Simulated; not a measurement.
`CN[SiH2]N` + H–F → `CN[SiH2]F` + NH₃ at 600 K and 1 bar (ligand exchange at the Si–N bond).

Program: an electronic-structure code. Geometries: PBE0-D4/def2-TZVP. ΔE: electronic, gas phase. CCSD(T)/CBS adds triple-zeta CCSD(T) − MP2 to the extrapolated MP2 energy (def2 sets, frozen cores). This one scheme is used for every species. Each species was taken in one conformer, which may not be the lowest.

```
    species  CCSD(T)/CBS energy (Eh)  H − E (kJ/mol)  S (J/(mol·K))
`CN[SiH2]N`               -441.39942           319.4          424.7
        H–F               -100.39570            42.3          194.0
`CN[SiH2]F`               -485.32263           250.0          396.6
        NH₃                -56.50880           112.4          219.5
```

H − E and S are ideal-gas, rigid-rotor, harmonic terms from PBE0-D4/def2-TZVP, for one conformer and one mirror image of each species. 1 Eh = 2625.50 kJ/mol, R = 8.31446 J/(mol·K).

**Question.** By hand: ΔE, ΔH, ΔS and ΔG.

**Answer.** ΔE = (-485.32263) + (-56.50880) − (-441.39942) − (-100.39570) = -0.03631 Eh = -95.3 kJ/mol. Δ(H − E) = 250.0 + 112.4 − 319.4 − 42.3 = 0.7, so ΔH = -94.6 kJ/mol. ΔS = 396.6 + 219.5 − 424.7 − 194.0 = -2.6 J/(mol·K). ΔG = -94.6 − 600 × (-2.6)/1000 = -93.0 kJ/mol.

**Question.** By hand: the equilibrium constant, and the temperature at which ΔG would vanish if ΔH and ΔS stayed fixed.

**Answer.** log₁₀ K = −ΔG/(RT ln 10) = 8.1. ΔG = 0 at ΔH/ΔS = 36385 K, far beyond where these terms or the molecules hold.

The number of gas molecules stays the same, so ΔS is small and ΔH decides. A doubt of 5 kJ/mol in ΔE shifts log₁₀ K by 0.4 here. Other conformers and mirror images would add mixing entropy, several J/(mol·K) or more a flexible species. These are equilibria of isolated gas molecules and say nothing of rates. Largest T1 diagnostic: 0.011 (customary marks: 0.02 for closed shells, 0.045 for open ones).

Wall-clock times of runs on species here (2 to 12 atoms): PBE0-D4/def2-TZVP relaxation (4 runs), 0.76 to 42 s each; PBE0-D4/def2-TZVP vibrational analysis (4 runs), 1.2 s to 3.2 min each. They ran on 2 to 4 threads of AMD EPYC 7B13 or AMD EPYC 7R13 (where recorded). Some hosts were shared, and the program was a development build.
